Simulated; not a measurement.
Species: Fl. Configuration: [Rn] 5f14 6d10 7s1 7p2 6f1 (a chosen configuration; the ground configuration is not known). Calculated with a radial shooting solver on a logarithmic mesh with Libxc functionals: Dirac Kohn-Sham, PBEsol, spin-unpolarised, spherical densities, finite nucleus; open shells fill j = l - 1/2 first; Fermi nuclear charge, rms radius 6.1 fm (estimated from 0.836 A^(1/3) + 0.57 fm).

Unscreened Slater integrals over Kohn-Sham orbitals (hartree). Large and small components are both included. Empty in this configuration: 7p3/2.

| integral | value |
|---|---|
| F0(6f5/2,6f5/2) | 0.051993 |
| F2(6f5/2,6f5/2) | 0.030293 |
| F4(6f5/2,6f5/2) | 0.020673 |
| F0(6f5/2,7p1/2) | 0.063598 |
| G2(6f5/2,7p1/2) | 0.00019396 |
| F0(6f5/2,7s1/2) | 0.063607 |
| G3(6f5/2,7s1/2) | 7.1915e-05 |
| F0(6f5/2,6d5/2) | 0.063613 |
| F2(6f5/2,6d5/2) | 0.0011496 |
| F4(6f5/2,6d5/2) | 9.1394e-05 |
| G1(6f5/2,6d5/2) | 4.9213e-05 |
| G3(6f5/2,6d5/2) | 2.8111e-05 |
| G5(6f5/2,6d5/2) | 1.9261e-05 |
| F0(6f5/2,7p3/2) | 0.063562 |
| F2(6f5/2,7p3/2) | 0.0050245 |
| G2(6f5/2,7p3/2) | 0.00061739 |
| G4(6f5/2,7p3/2) | 0.00039318 |
| F0(7p1/2,7p1/2) | 0.35330 |
| F0(7p1/2,7s1/2) | 0.38210 |
| G1(7p1/2,7s1/2) | 0.25497 |
| F0(7p1/2,6d5/2) | 0.41500 |
| G3(7p1/2,6d5/2) | 0.096822 |
| F0(7p1/2,7p3/2) | 0.29642 |
| G2(7p1/2,7p3/2) | 0.13212 |
| F0(7s1/2,7s1/2) | 0.42140 |
| F0(7s1/2,6d5/2) | 0.47190 |
| G2(7s1/2,6d5/2) | 0.17056 |
| F0(7s1/2,7p3/2) | 0.31065 |
| G1(7s1/2,7p3/2) | 0.12945 |
| F0(6d5/2,6d5/2) | 0.56899 |
| F2(6d5/2,6d5/2) | 0.30305 |
| F4(6d5/2,6d5/2) | 0.20364 |
| F0(6d5/2,7p3/2) | 0.32485 |
| F2(6d5/2,7p3/2) | 0.10534 |
| G1(6d5/2,7p3/2) | 0.044790 |
| G3(6d5/2,7p3/2) | 0.036184 |
| F0(7p3/2,7p3/2) | 0.26348 |
| F2(7p3/2,7p3/2) | 0.14267 |

Run time: the run behind this took 0.25 s on one thread of Arm Neoverse V2. The host was shared, so the time is rough.
